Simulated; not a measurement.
Reaction: SeO2 (SMILES [Se](=O)=O) → SeO2+ (parent SMILES O=[Se]=O, doublet) + e-
Each species at its own B3LYP-D3(BJ)/def2-TZVP minimum.

Property: adiabatic ionisation energy (0 K, harmonic B3LYP-D3(BJ) zero-point energies), in eV. UHF or UKS for unpaired electrons; spin-orbit terms are left out. Correlated methods leave the cores frozen (noble-gas shells, and filled d and f shells in the p block). No relativity. CBS(X,Y): correlation extrapolated as X^-3, Hartree-Fock from the larger set (Q,5: extrapolated as (X+1)exp(-9√X)). A bracket is a step between two methods taken in the basis named. Double hybrids freeze cores in their MP2 part. The T1 diagnostic of O2Se (O=[Se]=O, singlet) reaches 0.030 in the sets run. The restricted determinant of O2Se (O=[Se]=O, singlet) is unstable towards broken spin symmetry in at least one set run. The determinant of O2Se+ (parent SMILES O=[Se]=O, doublet) is a saddle point of the SCF energy; a lower one exists, which strains HF and MP2. The spin of O2Se+ (parent SMILES O=[Se]=O, doublet) was assumed. The cation's geometry has two unequal Se–O bonds, while those of the neutral molecule are equal.

CCSD(T)/CBS(cc-pVQZ,cc-pV5Z) + [CCSDT(Q) - CCSD(T)]/cc-pVTZ gives 11.81 eV.

### Question
How far off this value is PBE/def2-TZVPD, in which direction, and which of these levels come nearer: r2SCAN/def2-TZVPD, B3LYP/def2-TZVPD, PBE0/def2-TZVPD, wB97M-V/def2-TZVPD, B2PLYP/def2-TZVPD, CCSD(T)/CBS(cc-pVQZ,cc-pV5Z)?

### Answer
PBE gives 11.55 eV, 0.26 eV below it. Differences of the others: r2SCAN/def2-TZVPD -0.27; B3LYP/def2-TZVPD -0.17; PBE0/def2-TZVPD -0.24; wB97M-V/def2-TZVPD -0.19; B2PLYP/def2-TZVPD 0.13; CCSD(T)/CBS(cc-pVQZ,cc-pV5Z) 0.05 eV. Nearer than PBE: B3LYP/def2-TZVPD, PBE0/def2-TZVPD, wB97M-V/def2-TZVPD, B2PLYP/def2-TZVPD, CCSD(T)/CBS(cc-pVQZ,cc-pV5Z).
